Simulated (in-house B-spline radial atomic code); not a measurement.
Response and correlation along the 18-electron series, closed shell [Ne] 3s2 3p6; the second-order energy is extrapolated in partial waves. Computed with an all-electron radial atomic-structure program (B-spline basis): relativistic RPA and second-order many-body perturbation theory on Dirac-Hartree-Fock.

```json
{"ion": "Cm78+", "Z": "96", "dipole polarisability (bohr³)": "0.0011547", "quadrupole polarisability (bohr⁵)": "9.4527e-06", "ratio of RPA to uncoupled dipole": "0.99269", "second order correlation energy (Eh)": "-1.1888", "C6 of two such ions (Eh bohr⁶)": "3.5135e-05"}
{"ion": "Bk79+", "Z": "97", "dipole polarisability (bohr³)": "0.0010981", "quadrupole polarisability (bohr⁵)": "8.695e-06", "ratio of RPA to uncoupled dipole": "0.99386", "second order correlation energy (Eh)": "-1.1913", "C6 of two such ions (Eh bohr⁶)": "3.2551e-05"}
{"ion": "Cf80+", "Z": "98", "dipole polarisability (bohr³)": "0.0010446", "quadrupole polarisability (bohr⁵)": "8.0033e-06", "ratio of RPA to uncoupled dipole": "0.99502", "second order correlation energy (Eh)": "-1.1942", "C6 of two such ions (Eh bohr⁶)": "3.0175e-05"}
{"ion": "Es81+", "Z": "99", "dipole polarisability (bohr³)": "?", "quadrupole polarisability (bohr⁵)": "?", "ratio of RPA to uncoupled dipole": "?", "second order correlation energy (Eh)": "?", "C6 of two such ions (Eh bohr⁶)": "?"}
{"ion": "Fm82+", "Z": "100", "dipole polarisability (bohr³)": "?", "quadrupole polarisability (bohr⁵)": "?", "ratio of RPA to uncoupled dipole": "?", "second order correlation energy (Eh)": "?", "C6 of two such ions (Eh bohr⁶)": "?"}
{"ion": "Md83+", "Z": "101", "dipole polarisability (bohr³)": "0.00090109", "quadrupole polarisability (bohr⁵)": "6.264e-06", "ratio of RPA to uncoupled dipole": "0.99846", "second order correlation energy (Eh)": "-1.2026", "C6 of two such ions (Eh bohr⁶)": "2.4114e-05"}
```

Fill in the row of Es81+.

dipole polarisability (bohr³): 0.00099408; quadrupole polarisability (bohr⁵): 7.371e-06; ratio of RPA to uncoupled dipole: 0.99618; second order correlation energy (Eh): -1.1969; C6 of two such ions (Eh bohr⁶): 2.7987e-05.

Fill in the row of Fm82+.

dipole polarisability (bohr³): 0.00094629; quadrupole polarisability (bohr⁵): 6.793e-06; ratio of RPA to uncoupled dipole: 0.99732; second order correlation energy (Eh): -1.1997; C6 of two such ions (Eh bohr⁶): 2.5971e-05.

How fast does the dipole polarisability fall along the series?

From 0.001155 to 0.0009011 bohr³; a fit of its logarithm against log Z from Z = 96 to 101 has slope -4.88.

Cost: 6 timed runs behind this needed 1.4 to 1.9 s of wall time each (median 1.9 s), on one thread (processor not recorded).
